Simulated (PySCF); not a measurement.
## Ions at one geometry of Ra(OH)2

PySCF 2.14.0, RKS PBE0, Ra CRENBL with ECP78, O def2-SVP, H def2-SVP; non-relativistic Hamiltonian with scalar-relativistic core potentials where named; density fitting; no spin-orbit coupling; singlets restricted, open shells unrestricted. The geometry is relaxed for charge 0, singlet, vacuum:

```xyz
5

Ra    0.0000    0.0000   -0.6812
O     1.9236   -0.0379    0.6602
H     2.4808   -0.0446    1.4403
O    -1.9236    0.0379    0.6602
H    -2.4808    0.0446    1.4403
```

Energies count from the relaxed state; an electron taken off or put on is at rest in vacuum. Charges and spins are Mulliken's.

| state | energy (eV) | spin squared | charge on Ra1 (e) | spin on Ra1 (e) | dipole about the centre of mass (D) |
| --- | --- | --- | --- | --- | --- |
| charge 0, singlet, vacuum | 0.00 | 0.00 | 1.06 | 0.00 | 4.71 |
| charge -1, doublet, vacuum | -0.25 | 0.75 | 0.12 | 1.01 | 3.26 |

What does the state charge +1, doublet, vacuum give?

energy (eV) 8.06, spin squared 0.76, charge on Ra1 (e) 1.45, spin on Ra1 (e) -0.04, dipole about the centre of mass (D) 0.61.

With an electron taken off (doublet) the charges change, summed by element, by Ra +0.39 e, O +0.46 e, H +0.15 e. The vertical ionisation energy is 8.06 eV, against −ε(HOMO) = 6.06 eV of the relaxed state. The level lies 2.0 eV too high, as is usual for semilocal functionals and global hybrids, which keep a self-interaction error.

With an electron put on (doublet) the charges change, summed by element, by Ra -0.94 e, O +0.01 e, H -0.07 e. The vertical electron affinity is 0.25 eV, against −ε(LUMO) = 1.26 eV of the relaxed state. The basis has no diffuse functions, which an added electron needs. The added electron's level lies above zero.

Open shells may have lower solutions than those found.

Timing: 5 timed runs behind this (inputs of 5 atoms) took 1 to 31 s of wall time each (median 4.7 s), on 2 threads of Arm Neoverse V1. The hosts were shared with other jobs, which can slow a run.
